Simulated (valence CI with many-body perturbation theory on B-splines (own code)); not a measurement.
**E1 transitions of Ac84+**

Level of theory: valence CI with perturbative core correlation (CI+MBPT): three valence electrons over a frozen Dirac-Fock core [He], radial functions for each j: 11 s, 11 p, 9 d, 7 f, 5 g, 2 h, 1 i, with the one-electron correlation potential Σ1 (screened to all orders), the two-electron term Σ2, the three-electron term Σ3, Breit, model QED; selected single and double excitations, second order for the rest (own B-spline code, finite nucleus).

The last digits are not significant, and no measured levels were compared; by estimate large intervals hold to a few tenths of a per cent, small ones and those within an open d or f shell to about a per cent.

Lines 51 to 100 of 285 in falling wavelength, among levels below 1642.5 Ry, chosen from the strongest by gf and those to the six lowest levels. Wavelengths and rates use the calculated energies. Electric multipoles are in the length gauge, E1 and E2 with the static RPA response of the core. Weak lines are less certain than strong ones. Lines between different terms over intervals too small for the method are left out, as are lines whose strength nearly cancels. The highest levels of a list are the least certain.

Levels are named by their leading jj configuration (3d3/2^4 stands for four electrons in 3d with j = 3/2), which in mixed levels can hold well under half, so a name can repeat and another be missing. Letters in brackets count levels of one name in rising energy.

```tsv
λ vac (nm)	Upper	Lower	A (s⁻¹)	log gf	Branch %
1.101	(2s 2p1/2 3d3/2) J=3/2 [b]	(2s 2p1/2 3p1/2) J=3/2	2.70e+12	-0.71	0.1
1.095	(2s 2p3/2 3p3/2) J=7/2	(2s 2p3/2 3s) J=5/2	9.52e+12	0.14	47.1
1.093	(2s 2p3/2 3p3/2) J=5/2 [a]	(2s 2p3/2 3s) J=3/2 [a]	4.09e+12	-0.36	0.6
1.091	(2p1/2 2p3/2 3p3/2) J=3/2 [b]	(2p1/2 2p3/2 3s) J=3/2 [b]	2.56e+12	-0.74	0.3
1.087	(2s 2p3/2 3p3/2) J=1/2 [a]	(2s 2p3/2 3s) J=3/2 [a]	8.25e+12	-0.53	0.7
1.085	(2p1/2^2 3p3/2) J=3/2	(2p1/2^2 3s) J=1/2	8.83e+12	-0.21	0.9
1.083	(2p1/2 2p3/2 3p3/2) J=5/2 [b]	(2p1/2 2p3/2 3s) J=3/2 [b]	4.49e+12	-0.32	0.4
1.082	(2s 2p3/2 3p3/2) J=3/2 [b]	(2s 2p3/2 3s) J=3/2 [b]	4.45e+12	-0.50	0.8
1.081	(2s 2p1/2 3p3/2) J=3/2 [a]	(2s 2p1/2 3s) J=1/2 [a]	9.15e+12	-0.19	2.7
1.081	(2s 2p1/2 3p3/2) J=5/2	(2s 2p1/2 3s) J=3/2	9.20e+12	-0.01	3.4
1.080	(2s^2 3p3/2) J=3/2	(2s^2 3s) J=1/2	9.96e+12	-0.16	27.3
1.077	(2p1/2 2p3/2 3p3/2) J=3/2 [b]	(2p1/2 2p3/2 3s) J=1/2	3.26e+12	-0.64	0.3
1.073	(2p1/2 2p3/2 3p3/2) J=5/2 [b]	(2p1/2 2p3/2 3s) J=5/2	4.72e+12	-0.31	0.4
1.072	(2s 2p3/2 3p3/2) J=3/2 [b]	(2s 2p3/2 3s) J=1/2	5.70e+12	-0.41	1.0
1.072	(2s 2p1/2 3p3/2) J=3/2 [b]	(2s 2p1/2 3s) J=3/2	4.63e+12	-0.50	0.6
1.067	(2s 2p3/2 3p3/2) J=1/2 [b]	(2s 2p3/2 3s) J=1/2	8.24e+12	-0.55	7.4
1.065	(2p1/2 2p3/2 3p3/2) J=3/2 [b]	(2p1/2 2p3/2 3s) J=3/2 [a]	3.55e+12	-0.62	0.4
1.059	(2s 2p3/2 3p3/2) J=5/2 [a]	(2s 2p3/2 3s) J=5/2	5.67e+12	-0.24	0.8
1.052	(2p1/2 2p3/2 3p3/2) J=1/2 [b]	(2p1/2 2p3/2 3s) J=3/2 [b]	8.05e+12	-0.57	0.9
0.4004	(2s^2 2p3/2) J=3/2	(2s 2p1/2^2) J=1/2	3.42e+11	-2.48	65.1
0.3308	(2s 2p1/2 2p3/2) J=3/2 [a]	(2s^2 2p1/2) J=1/2	7.98e+11	-2.28	79.6
0.3292	(2s 2p3/2^2) J=5/2	(2s^2 2p3/2) J=3/2	1.89e+13	-0.73	97.6
0.3262	(2p1/2 2p3/2^2) J=3/2	(2s 2p1/2 2p3/2) J=1/2	4.86e+13	-0.51	39.3
0.3245	(2p1/2 2p3/2^2) J=5/2	(2s 2p1/2 2p3/2) J=3/2 [b]	5.99e+13	-0.25	50.1
0.3234	(2p1/2 2p3/2 3d5/2) J=3/2 [a]	(2s 2p1/2 3d5/2) J=3/2	3.10e+13	-0.71	1.2
0.3234	(2p1/2 2p3/2 3p3/2) J=3/2 [a]	(2s 2p1/2 3p3/2) J=3/2 [b]	2.86e+13	-0.75	2.1
0.3234	(2p1/2 2p3/2 3d5/2) J=5/2 [a]	(2s 2p1/2 3d5/2) J=5/2 [b]	2.51e+13	-0.63	0.8
0.3230	(2p3/2^3) J=3/2	(2s 2p3/2^2) J=3/2	1.22e+14	-0.12	65.7
0.3230	(2p1/2 2p3/2 3s) J=3/2 [b]	(2s 2p1/2 3s) J=1/2 [b]	4.56e+13	-0.54	5.3
0.3230	(2p3/2^3) J=3/2	(2s 2p3/2^2) J=1/2	2.90e+13	-0.74	15.7
0.3229	(2p1/2 2p3/2 3d3/2) J=5/2 [a]	(2s 2p1/2 3d3/2) J=5/2	3.15e+13	-0.53	6.1
0.3228	(2p1/2 2p3/2 3d5/2) J=9/2	(2s 2p1/2 3d5/2) J=7/2	5.13e+13	-0.10	56.2
0.3228	(2p1/2 2p3/2 3p3/2) J=7/2	(2s 2p1/2 3p3/2) J=5/2	5.51e+13	-0.16	4.2
0.3217	(2p1/2 2p3/2 3d5/2) J=5/2 [b]	(2s 2p1/2 3d5/2) J=3/2	2.30e+13	-0.67	0.4
0.3217	(2s 2p3/2 3d5/2) J=7/2 [b]	(2s^2 3d5/2) J=5/2	6.92e+13	-0.07	6.9
0.3216	(2p1/2 2p3/2 3d3/2) J=5/2 [b]	(2s 2p1/2 3d3/2) J=3/2 [b]	5.03e+13	-0.33	1.1
0.3216	(2s 2p3/2 3p3/2) J=5/2 [b]	(2s^2 3p3/2) J=3/2	7.80e+13	-0.14	12.3
0.3215	(2p1/2 2p3/2 3d3/2) J=7/2	(2s 2p1/2 3d3/2) J=5/2	5.17e+13	-0.19	23.2
0.3215	(2p1/2 2p3/2 3p1/2) J=5/2	(2s 2p1/2 3p1/2) J=3/2	5.90e+13	-0.26	3.2
0.3214	(2p1/2 2p3/2 3p3/2) J=3/2 [b]	(2s 2p1/2 3p3/2) J=1/2	2.80e+13	-0.76	2.9
0.3213	(2p1/2 2p3/2 3d5/2) J=7/2 [a]	(2s 2p1/2 3d5/2) J=5/2 [a]	4.27e+13	-0.28	26.6
0.3213	(2p1/2 2p3/2 3p1/2) J=3/2 [b]	(2s 2p1/2 3p1/2) J=1/2 [b]	5.89e+13	-0.44	3.3
0.3212	(2p1/2 2p3/2 3p3/2) J=5/2 [a]	(2s 2p1/2 3p3/2) J=3/2 [a]	4.10e+13	-0.42	4.3
0.3212	(2p1/2 2p3/2 3d5/2) J=7/2 [b]	(2s 2p1/2 3d5/2) J=5/2 [b]	2.63e+13	-0.49	0.5
0.3211	(2p1/2 2p3/2 3d3/2) J=3/2 [b]	(2s 2p1/2 3d3/2) J=3/2 [b]	2.98e+13	-0.73	0.6
0.3208	(2s 2p3/2 3d3/2) J=3/2 [b]	(2s^2 3d3/2) J=3/2	8.01e+13	-0.31	2.0
0.3204	(2s 2p3/2 3d3/2) J=5/2 [b]	(2s^2 3d3/2) J=3/2	7.09e+13	-0.18	1.9
0.3204	(2p1/2 2p3/2 3p3/2) J=5/2 [b]	(2s 2p1/2 3p3/2) J=3/2 [b]	2.93e+13	-0.57	2.7
0.3203	(2s 2p3/2 3p1/2) J=1/2	(2s^2 3p1/2) J=1/2	8.22e+13	-0.60	6.9
0.3203	(2p1/2 2p3/2 3s) J=5/2	(2s 2p1/2 3s) J=3/2	5.83e+13	-0.27	11.9
```

Time and hardware: the calculation behind this needed 1.9 min on one thread of Intel Xeon Platinum 8581C (Emerald Rapids). The host was shared with other jobs.
